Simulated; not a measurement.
Values are calculated unless marked as measured or tabulated.
All-electron atom: Cf3+ in [Rn] 5f9. Code: a radial shooting solver on a logarithmic mesh with Libxc functionals. Model: Dirac Kohn-Sham, exchange-only PBE, spin-unpolarised, spherical densities, finite nucleus; open shells fill j = l - 1/2 first; Fermi nuclear charge, rms radius 5.84 fm (estimated from 0.836 A^(1/3) + 0.57 fm).

X-ray form factor f0, the Fourier transform of the density (f0(0) = 95):

| sin(theta)/lambda (1/angstrom) | f0 (electrons) |
|---|---|
| 0.05 | 94.101 |
| 0.1 | 91.564 |
| 0.15 | 87.800 |
| 0.2 | 83.326 |
| 0.25 | 78.618 |
| 0.3 | 74.016 |
| 0.4 | 65.796 |
| 0.5 | 59.066 |
| 0.6 | 53.533 |
| 0.8 | 44.870 |
| 1 | 38.356 |
| 1.25 | 32.102 |
| 1.5 | 27.084 |
| 2 | 19.681 |

The calculation behind this took 0.21 s on one thread (processor not recorded).
